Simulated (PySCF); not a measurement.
Species: 3,3,4,4,4-pentafluorobut-1-ene, C₄H₃F₅.
Z-matrix (Å and degrees, PBE0-D3(BJ)/def2-SVP geometry), rows numbered from 1:
```
C 
C   1  1.3294
C   2  1.4956  1  122.69
F   3  1.3503  2  110.16  1   131.99
F   3  1.3468  2  111.85  1    11.68
C   3  1.5436  2  112.86  1  -108.70
F   6  1.3313  3  109.99  2   -53.15
F   6  1.3230  3  110.90  2  -173.29
F   6  1.3270  3  109.99  2    66.35
H   1  1.0922  2  121.09  3   179.87
H   1  1.0928  2  121.03  3    -0.43
H   2  1.0933  1  122.51  3  -179.03
```

Level of theory: PBE0-D3(BJ)/def2-SVP geometry optimisation, gas phase in PySCF 2.14.0.

Take the most abundant isotopes and a rigid rotor. The values belong to one conformer with, in the numbering `[CH2:1]=[CH:2][C:3]([F:4])([F:5])[C:6]([F:7])([F:8])[F:9]`, C1–C2–C3–F4 132°.

Problem. What are A, B and C (MHz)?

Solution. Ia = 219.05, Ib = 350.55, Ic = 383.00 u·Å²; 505379 MHz·u·Å²/I gives A = 2307, B = 1442, C = 1320 MHz.

Problem. Classify the top.

Solution. An asymmetric top; Ray's κ = -0.753.

Problem. What does the inertial defect say?

Solution. Not planar: Δ = Ic − Ia − Ib = -186.60 u·Å². For a rigid frame Δ = −2 Σ m c², so Σ m c² = 93.30 u·Å² lies off the ab plane: 4.60 from hydrogen and 88.70 from heavier atoms. The atom farthest from that plane is 1.78 Å away.

Problem. Give the coordinates in the principal-axis frame, origin at the centre of mass.

Solution. The sense of each axis is arbitrary; atoms in the order of the calculation.
| atom | mass (u) | a (Å) | b (Å) | c (Å) |
| --- | --- | --- | --- | --- |
| C1 | 12.000 | -2.551 | -0.938 | 0.014 |
| C2 | 12.000 | -1.554 | -0.380 | 0.694 |
| C3 | 12.000 | -0.490 | 0.442 | 0.039 |
| F4 | 18.998 | -0.311 | 1.597 | 0.715 |
| F5 | 18.998 | -0.804 | 0.745 | -1.235 |
| C6 | 12.000 | 0.879 | -0.271 | 0.001 |
| F7 | 18.998 | 1.218 | -0.671 | 1.225 |
| F8 | 18.998 | 1.821 | 0.540 | -0.454 |
| F9 | 18.998 | 0.815 | -1.336 | -0.788 |
| H10 | 1.008 | -3.313 | -1.535 | 0.520 |
| H11 | 1.008 | -2.636 | -0.810 | -1.068 |
| H12 | 1.008 | -1.441 | -0.499 | 1.775 |

Problem. Which types of transition are allowed, and where do some lines up to J = 3 fall?

Solution. The dipole components are |μa| = 1.83 D, |μb| = 1.22 D, |μc| = 0.60 D. Intensities carry the squares of the components, which stand as 1.00 : 0.44 : 0.11 (a : b : c). Some lines, for components of 0.1 D or more:

```json
{"type": "c", "branch": "Q", "J(Ka,Kc)": "3(1,3) ← 3(0,3)", "MHz": "612", "lower level (cm⁻¹)": "0.551"}
{"type": "b", "branch": "Q", "J(Ka,Kc)": "2(1,1) ← 2(0,2)", "MHz": "1122", "lower level (cm⁻¹)": "0.276"}
{"type": "c", "branch": "Q", "J(Ka,Kc)": "3(2,2) ← 3(1,2)", "MHz": "2421", "lower level (cm⁻¹)": "0.595"}
{"type": "c", "branch": "Q", "J(Ka,Kc)": "2(2,1) ← 2(1,1)", "MHz": "2596", "lower level (cm⁻¹)": "0.313"}
{"type": "b", "branch": "Q", "J(Ka,Kc)": "3(2,2) ← 3(1,3)", "MHz": "3153", "lower level (cm⁻¹)": "0.571"}
{"type": "c", "branch": "R", "J(Ka,Kc)": "1(1,0) ← 0(0,0)", "MHz": "3749", "lower level (cm⁻¹)": "0.000"}
{"type": "b", "branch": "Q", "J(Ka,Kc)": "3(3,1) ← 3(2,2)", "MHz": "4640", "lower level (cm⁻¹)": "0.676"}
{"type": "a", "branch": "R", "J(Ka,Kc)": "2(0,2) ← 1(0,1)", "MHz": "5510", "lower level (cm⁻¹)": "0.092"}
{"type": "a", "branch": "R", "J(Ka,Kc)": "3(0,3) ← 2(0,2)", "MHz": "8236", "lower level (cm⁻¹)": "0.276"}
{"type": "b", "branch": "R", "J(Ka,Kc)": "2(2,1) ← 1(1,0)", "MHz": "8241", "lower level (cm⁻¹)": "0.125"}
{"type": "c", "branch": "R", "J(Ka,Kc)": "2(2,1) ← 1(1,1)", "MHz": "8363", "lower level (cm⁻¹)": "0.121"}
{"type": "c", "branch": "R", "J(Ka,Kc)": "3(1,2) ← 2(0,2)", "MHz": "9581", "lower level (cm⁻¹)": "0.276"}
{"type": "c", "branch": "R", "J(Ka,Kc)": "3(2,1) ← 2(1,1)", "MHz": "10939", "lower level (cm⁻¹)": "0.313"}
{"type": "b", "branch": "R", "J(Ka,Kc)": "3(2,1) ← 2(1,2)", "MHz": "11306", "lower level (cm⁻¹)": "0.301"}
{"type": "c", "branch": "R", "J(Ka,Kc)": "3(3,1) ← 2(2,1)", "MHz": "12923", "lower level (cm⁻¹)": "0.400"}
```

Problem. Estimate the classical rotational partition function at 25 K, 100 K and 500 K.

Solution. Point group C1, symmetry number σ = 1; q = (√π/σ)·√((kT/h)³/(ABC)), k/h = 20836.6 MHz/K: 10100 at 25 K, 80500 at 100 K, 900000 at 500 K.

Not checked by PBE0-D3(BJ)/def2-SVP frequencies. Zero-point vibration and centrifugal distortion are left out.

Run time: the PBE0-D3(BJ)/def2-SVP geometry optimisation behind this (12 atoms in its input) took 74 s of wall time on one thread (processor not recorded).
